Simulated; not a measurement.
Input (B3LYP-D3(BJ)/def2-TZVP):

Input:
```yaml
crystal:
  periodic: [false, false, false]
  atoms:
    - {symbol: C, position_ang: [-2.77088046, -0.52147517, -0.39726479]}
    - {symbol: C, position_ang: [-1.57229449, 0.05967061, 0.25603450]}
    - {symbol: C, position_ang: [-0.29212937, -0.10046738, -0.56599864]}
    - {symbol: C, position_ang: [0.94713321, 0.44985907, 0.12188031]}
    - {symbol: C, position_ang: [2.18495583, 0.36143217, -0.75963431]}
    - {symbol: O, position_ang: [1.12232143, -0.30253991, 1.32834745]}
    - {symbol: H, position_ang: [-3.76666002, -0.21408892, -0.10888405]}
    - {symbol: H, position_ang: [-2.67936964, -1.36512490, -1.06908985]}
    - {symbol: H, position_ang: [-1.40705397, -0.40814687, 1.23773588]}
    - {symbol: H, position_ang: [-1.74126359, 1.12162099, 0.47210711]}
    - {symbol: H, position_ang: [-0.40965414, 0.40434291, -1.52867640]}
    - {symbol: H, position_ang: [-0.12371593, -1.16097177, -0.77907123]}
    - {symbol: H, position_ang: [0.76532595, 1.50355441, 0.37917854]}
    - {symbol: H, position_ang: [3.06465689, 0.74861962, -0.23894815]}
    - {symbol: H, position_ang: [2.05575464, 0.94628371, -1.67265712]}
    - {symbol: H, position_ang: [2.38013377, -0.67678707, -1.03485562]}
    - {symbol: H, position_ang: [1.90256626, 0.02690149, 1.78627883]}
basis:
  gaussian:
    orbitals: def2-TZVP
hamiltonian:
  xc: b3lyp
  dispersion: d3bj
magnetization: {spin_polarized: true, initial_magnetization: 1}
phonons: {temperatures: {t_min: 298.15, t_max: 298.15, t_step: 100}}
```

Output:

```
Functional definition: B3LYP
integrals: 0.19 GiB planned
1535 factors; their error is unknown
0.34 GiB of the device are held for the grids
1.48 GiB of device memory are held for the factors and their scratch space
mean field: 1.74 GiB planned
mean field evaluation 1: about -7398.0597 eV, gradient 5.8e1 eV
mean field evaluation 2: about -7386.0645 eV, gradient 7.7e1 eV
mean field evaluation 4: about -7413.0684 eV, gradient 5.0e0 eV
mean field evaluation 8: about -7413.1566 eV, gradient 6.8e-2 eV
mean field evaluation 16: about -7413.1189 eV, gradient 4.7e-4 eV
mean field -7413.11890053 eV, -272.4270948020 hartree, gradient 3.4e-5 eV, S^2 0.753954; 0 other end points of the search recorded, 0 dependent functions left out
the calculation of the forces begins
reference -7413.11921998 eV, -272.4271065417 hartree; 25, 24 occupied and 227, 228 virtual orbitals, 1535 factors
these checks for a lower state are left out or cut short: stability, starts, cluster_reference, orbital_swaps, neighbouring_geometries, increment
integrals: 0.19 GiB planned
1535 factors; their error is unknown
0.34 GiB of the device are held for the grids
1.48 GiB of device memory are held for the factors and their scratch space
mean field: 1.75 GiB planned
mean field -7413.11866171 eV, -272.4270860256 hartree, gradient 3.1e-6 eV, S^2 0.753958; 0 other end points of the search recorded, 0 dependent functions left out
the calculation of the forces begins
reference -7413.11898120 eV, -272.4270977667 hartree; 25, 24 occupied and 227, 228 virtual orbitals, 1535 factors
these checks for a lower state are left out or cut short: stability, starts, cluster_reference, orbital_swaps, neighbouring_geometries, increment
integrals: 0.19 GiB planned
1535 factors; their error is unknown
0.34 GiB of the device are held for the grids
1.48 GiB of device memory are held for the factors and their scratch space
mean field: 1.75 GiB planned
mean field evaluation 32: about -7413.1188 eV, gradient 7.2e-3 eV
mean field -7413.11879043 eV, -272.4270907561 hartree, gradient 3.0e-6 eV, S^2 0.753951; 0 other end points of the search recorded, 0 dependent functions left out
the calculation of the forces begins
reference -7413.11910985 eV, -272.4271024944 hartree; 25, 24 occupied and 227, 228 virtual orbitals, 1535 factors
these checks for a lower state are left out or cut short: stability, starts, cluster_reference, orbital_swaps, neighbouring_geometries, increment
integrals: 0.19 GiB planned
1535 factors; their error is unknown
0.34 GiB of the device are held for the grids
1.48 GiB of device memory are held for the factors and their scratch space
mean field: 1.75 GiB planned
mean field -7413.11877729 eV, -272.4270902730 hartree, gradient 3.1e-6 eV, S^2 0.753954; 0 other end points of the search recorded, 0 dependent functions left out
the calculation of the forces begins
reference -7413.11909673 eV, -272.4271020123 hartree; 25, 24 occupied and 227, 228 virtual orbitals, 1535 factors
these checks for a lower state are left out or cut short: stability, starts, cluster_reference, orbital_swaps, neighbouring_geometries, increment
integrals: 0.19 GiB planned
1535 factors; their error is unknown
0.34 GiB of the device are held for the grids
1.48 GiB of device memory are held for the factors and their scratch space
mean field: 1.75 GiB planned
mean field -7413.11880401 eV, -272.4270912549 hartree, gradient 3.1e-6 eV, S^2 0.753955; 0 other end points of the search recorded, 0 dependent functions left out
[...]
reference -7413.11917007 eV, -272.4271047075 hartree; 25, 24 occupied and 227, 228 virtual orbitals, 1535 factors
these checks for a lower state are left out or cut short: stability, starts, cluster_reference, orbital_swaps, neighbouring_geometries, increment
integrals: 0.19 GiB planned
1535 factors; their error is unknown
0.34 GiB of the device are held for the grids
1.48 GiB of device memory are held for the factors and their scratch space
mean field: 1.75 GiB planned
mean field -7413.11879530 eV, -272.4270909350 hartree, gradient 3.1e-6 eV, S^2 0.753954; 0 other end points of the search recorded, 0 dependent functions left out
the calculation of the forces begins
reference -7413.11911473 eV, -272.4271026736 hartree; 25, 24 occupied and 227, 228 virtual orbitals, 1535 factors
these checks for a lower state are left out or cut short: stability, starts, cluster_reference, orbital_swaps, neighbouring_geometries, increment
integrals: 0.19 GiB planned
1535 factors; their error is unknown
0.34 GiB of the device are held for the grids
1.48 GiB of device memory are held for the factors and their scratch space
mean field: 1.74 GiB planned
mean field evaluation 672: about -7413.1585 eV, gradient 4.9e-1 eV
mean field -7413.11881786 eV, -272.4270917638 hartree, gradient 3.1e-6 eV, S^2 0.753954; 0 other end points of the search recorded, 0 dependent functions left out
the calculation of the forces begins
reference -7413.11913734 eV, -272.4271035045 hartree; 25, 24 occupied and 227, 228 virtual orbitals, 1535 factors
these checks for a lower state are left out or cut short: stability, starts, cluster_reference, orbital_swaps, neighbouring_geometries, increment
integrals: 0.19 GiB planned
1535 factors; their error is unknown
0.34 GiB of the device are held for the grids
1.48 GiB of device memory are held for the factors and their scratch space
mean field: 1.75 GiB planned
mean field -7413.11886355 eV, -272.4270934431 hartree, gradient 3.1e-6 eV, S^2 0.753954; 0 other end points of the search recorded, 0 dependent functions left out
the calculation of the forces begins
reference -7413.11918299 eV, -272.4271051821 hartree; 25, 24 occupied and 227, 228 virtual orbitals, 1535 factors
these checks for a lower state are left out or cut short: stability, starts, cluster_reference, orbital_swaps, neighbouring_geometries, increment
integrals: 0.19 GiB planned
1535 factors; their error is unknown
0.34 GiB of the device are held for the grids
1.48 GiB of device memory are held for the factors and their scratch space
mean field: 1.75 GiB planned
mean field -7413.11889840 eV, -272.4270947238 hartree, gradient 3.1e-6 eV, S^2 0.753954; 0 other end points of the search recorded, 0 dependent functions left out
the calculation of the forces begins
reference -7413.11921787 eV, -272.4271064642 hartree; 25, 24 occupied and 227, 228 virtual orbitals, 1535 factors
these checks for a lower state are left out or cut short: stability, starts, cluster_reference, orbital_swaps, neighbouring_geometries, increment
integrals: 0.19 GiB planned
1535 factors; their error is unknown
0.34 GiB of the device are held for the grids
1.48 GiB of device memory are held for the factors and their scratch space
mean field: 1.75 GiB planned
mean field -7413.11881773 eV, -272.4270917592 hartree, gradient 3.1e-6 eV, S^2 0.753954; 0 other end points of the search recorded, 0 dependent functions left out
the calculation of the forces begins
reference -7413.11913717 eV, -272.4271034985 hartree; 25, 24 occupied and 227, 228 virtual orbitals, 1535 factors
these checks for a lower state are left out or cut short: stability, starts, cluster_reference, orbital_swaps, neighbouring_geometries, increment
integrals: 0.19 GiB planned
1535 factors; their error is unknown
0.34 GiB of the device are held for the grids
1.48 GiB of device memory are held for the factors and their scratch space
mean field: 1.75 GiB planned
mean field evaluation 704: about -7413.1188 eV, gradient 7.2e-3 eV
mean field -7413.11877613 eV, -272.4270902302 hartree, gradient 3.0e-6 eV, S^2 0.753954; 0 other end points of the search recorded, 0 dependent functions left out
the calculation of the forces begins
reference -7413.11909559 eV, -272.4271019703 hartree; 25, 24 occupied and 227, 228 virtual orbitals, 1535 factors
these checks for a lower state are left out or cut short: stability, starts, cluster_reference, orbital_swaps, neighbouring_geometries, increment
integrals: 0.19 GiB planned
1535 factors; their error is unknown
0.34 GiB of the device are held for the grids
1.48 GiB of device memory are held for the factors and their scratch space
mean field: 1.75 GiB planned
mean field -7413.11887313 eV, -272.4270937949 hartree, gradient 3.1e-6 eV, S^2 0.753955; 0 other end points of the search recorded, 0 dependent functions left out
the calculation of the forces begins
reference -7413.11919258 eV, -272.4271055345 hartree; 25, 24 occupied and 227, 228 virtual orbitals, 1535 factors
these checks for a lower state are left out or cut short: stability, starts, cluster_reference, orbital_swaps, neighbouring_geometries, increment
integrals: 0.19 GiB planned
1535 factors; their error is unknown
0.34 GiB of the device are held for the grids
1.48 GiB of device memory are held for the factors and their scratch space
mean field: 1.75 GiB planned
mean field -7413.11887822 eV, -272.4270939821 hartree, gradient 3.1e-6 eV, S^2 0.753954; 0 other end points of the search recorded, 0 dependent functions left out
the calculation of the forces begins
reference -7413.11919767 eV, -272.4271057218 hartree; 25, 24 occupied and 227, 228 virtual orbitals, 1535 factors
these checks for a lower state are left out or cut short: stability, starts, cluster_reference, orbital_swaps, neighbouring_geometries, increment
integrals: 0.19 GiB planned
1535 factors; their error is unknown
0.34 GiB of the device are held for the grids
1.48 GiB of device memory are held for the factors and their scratch space
mean field: 1.75 GiB planned
mean field -7413.11889068 eV, -272.4270944401 hartree, gradient 3.1e-6 eV, S^2 0.753955; 0 other end points of the search recorded, 0 dependent functions left out
the calculation of the forces begins
reference -7413.11921016 eV, -272.4271061808 hartree; 25, 24 occupied and 227, 228 virtual orbitals, 1535 factors
these checks for a lower state are left out or cut short: stability, starts, cluster_reference, orbital_swaps, neighbouring_geometries, increment
integrals: 0.19 GiB planned
1535 factors; their error is unknown
0.34 GiB of the device are held for the grids
1.48 GiB of device memory are held for the factors and their scratch space
mean field: 1.75 GiB planned
mean field -7413.11881815 eV, -272.4270917746 hartree, gradient 3.0e-6 eV, S^2 0.753954; 0 other end points of the search recorded, 0 dependent functions left out
the calculation of the forces begins
reference -7413.11913758 eV, -272.4271035133 hartree; 25, 24 occupied and 227, 228 virtual orbitals, 1535 factors
Total energy: -7413.68802074 eV, -272.4480095839 hartree
Atom 0 at    -2.770880    -0.521475    -0.397265 Å, force     0.000094     0.000058     0.000055 eV/Å
Atom 1 at    -1.572294     0.059671     0.256034 Å, force     0.000455    -0.001011     0.000024 eV/Å
Atom 2 at    -0.292129    -0.100467    -0.565999 Å, force    -0.000372    -0.000015     0.000137 eV/Å
Atom 3 at     0.947133     0.449859     0.121880 Å, force     0.000355    -0.001064     0.000094 eV/Å
Atom 4 at     2.184956     0.361432    -0.759634 Å, force     0.000052     0.000003    -0.000220 eV/Å
Atom 5 at     1.122321    -0.302540     1.328347 Å, force     0.000001     0.000129    -0.000294 eV/Å
Atom 6 at    -3.766660    -0.214089    -0.108884 Å, force     0.000124     0.000022    -0.000016 eV/Å
Atom 7 at    -2.679370    -1.365125    -1.069090 Å, force    -0.000029     0.000588     0.000225 eV/Å
Atom 8 at    -1.407054    -0.408147     1.237736 Å, force     0.000065     0.000061    -0.000014 eV/Å
Atom 9 at    -1.741264     1.121621     0.472107 Å, force    -0.000533     0.000140    -0.000431 eV/Å
Atom 10 at    -0.409654     0.404343    -1.528676 Å, force     0.000063     0.000391    -0.000196 eV/Å
Atom 11 at    -0.123716    -1.160972    -0.779071 Å, force    -0.000013     0.000134     0.000533 eV/Å
Atom 12 at     0.765326     1.503554     0.379179 Å, force    -0.000063     0.000222    -0.000124 eV/Å
Atom 13 at     3.064657     0.748620    -0.238948 Å, force    -0.000107     0.000140     0.000197 eV/Å
Atom 14 at     2.055755     0.946284    -1.672657 Å, force    -0.000001     0.000094     0.000001 eV/Å
Atom 15 at     2.380134    -0.676787    -1.034856 Å, force    -0.000013     0.000098     0.000156 eV/Å
Atom 16 at     1.902566     0.026901     1.786279 Å, force    -0.000080     0.000010    -0.000128 eV/Å
Dipole moment:     0.264031     0.241679    -0.044223 e Å
Vibrations: 78.47 112.16 128.55 177.81 245.65 268.38 338.32 379.45 482.95 487.10 496.97 746.02 850.17 880.44 950.95 972.09 1043.61 1070.38 1091.35 1115.08 1159.13 1185.39 1272.99 1303.52 1322.66 1372.74 1388.93 1409.48 1426.09 1465.88 1468.78 1482.23 1493.33 1496.90 2957.37 2960.89 3002.29 3022.71 3027.22 3064.67 3084.69 3101.35 3140.93 3239.01 3804.47 cm⁻¹, zero-point energy 4.064792 eV
```
